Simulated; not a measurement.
Species: Ts VIII. Configuration: [Hg] 5f14 6p5 6d10 7s1 (not the ground configuration).

Calculated with a radial shooting solver on a logarithmic mesh with Libxc functionals: scalar-relativistic Kohn-Sham, BLYP, spin-polarised, spherical densities, finite nucleus; open shells are filled with parallel spins first (spin-orbit coupling, left out, can overturn this in heavy ions); Fermi nuclear charge, rms radius 6.13 fm (estimated from 0.836 A^(1/3) + 0.57 fm).

Energy parts (hartree):
total: -52876.3366
kinetic: 73084.3416
electron-nucleus: -143324.3140
Hartree: 18105.7900
exchange-correlation: -742.1541

Orbitals (lengths in bohr, moments of r in powers of bohr; r(max) is where P^2 peaks):
| orbital | occ. | eigenvalue (hartree) | r(max) | <r> | <r^4> |
|---|---|---|---|---|---|
| 1s up | 1 | -7988.585 | 0.004617 | 0.008966 | 4.632e-08 |
| 1s down | 1 | -7988.578 | 0.004617 | 0.008966 | 4.632e-08 |
| 2s up | 1 | -1667.165 | 0.03127 | 0.03774 | 5.445e-06 |
| 2s down | 1 | -1667.162 | 0.03127 | 0.03774 | 5.445e-06 |
| 2p up | 3 | -1209.542 | 0.02996 | 0.03920 | 7.363e-06 |
| 2p down | 3 | -1209.538 | 0.02996 | 0.03920 | 7.363e-06 |
| 3s up | 1 | -454.4576 | 0.09150 | 0.09922 | 0.0001966 |
| 3s down | 1 | -454.4539 | 0.09150 | 0.09922 | 0.0001966 |
| 3p up | 3 | -333.1734 | 0.1018 | 0.1105 | 0.0003174 |
| 3p down | 3 | -333.1699 | 0.1018 | 0.1105 | 0.0003174 |
| 3d up | 5 | -266.4427 | 0.08481 | 0.1026 | 0.0002611 |
| 3d down | 5 | -266.4393 | 0.08481 | 0.1026 | 0.0002611 |
| 4s up | 1 | -135.4533 | 0.2033 | 0.2115 | 0.003645 |
| 4s down | 1 | -135.4483 | 0.2033 | 0.2115 | 0.003645 |
| 4p up | 3 | -96.29943 | 0.2319 | 0.2416 | 0.006332 |
| 4p down | 3 | -96.29429 | 0.2319 | 0.2416 | 0.006332 |
| 4d up | 5 | -70.97378 | 0.2351 | 0.2499 | 0.007741 |
| 4d down | 5 | -70.96830 | 0.2351 | 0.2499 | 0.007741 |
| 4f up | 7 | -48.36798 | 0.1973 | 0.2361 | 0.006832 |
| 4f down | 7 | -48.36278 | 0.1973 | 0.2361 | 0.006831 |
| 5s up | 1 | -39.40565 | 0.4030 | 0.4140 | 0.05077 |
| 5s down | 1 | -39.39628 | 0.4030 | 0.4140 | 0.05077 |
| 5p up | 3 | -26.20675 | 0.4682 | 0.4851 | 0.09734 |
| 5p down | 3 | -26.19793 | 0.4682 | 0.4850 | 0.09727 |
| 5d up | 5 | -16.80651 | 0.5134 | 0.5435 | 0.1613 |
| 5d down | 5 | -16.79554 | 0.5134 | 0.5433 | 0.1610 |
| 5f up | 7 | -8.32656 | 0.5549 | 0.6230 | 0.3175 |
| 5f down | 7 | -8.31030 | 0.5546 | 0.6223 | 0.3157 |
| 6s up | 1 | -10.72420 | 0.7818 | 0.8182 | 0.7623 |
| 6s down | 1 | -10.69258 | 0.7813 | 0.8175 | 0.7601 |
| 6p up | 3 | -6.88462 | 0.9491 | 1.011 | 1.811 |
| 6p down | 2 | -6.84506 | 0.9486 | 1.010 | 1.805 |
| 6d up | 5 | -4.13102 | 1.156 | 1.274 | 4.780 |
| 6d down | 5 | -4.08789 | 1.155 | 1.273 | 4.786 |
| 7s up | 1 | -3.66967 | 1.589 | 1.678 | 13.19 |
| 7s down | 0 | -3.62740 | 1.589 | 1.682 | 13.36 |

The highest occupied level is 7s up at -99.857 eV. Summed over all electrons, <r^2> = 42.37 bohr^2, which gives a Langevin (diamagnetic) susceptibility term of -33.6 x 10^-6 cm^3/mol. The electron density at the nucleus is 6.52e+07 e/bohr^3 (large components only).

The calculation behind this took 0.49 s of wall time on one thread (processor not recorded).
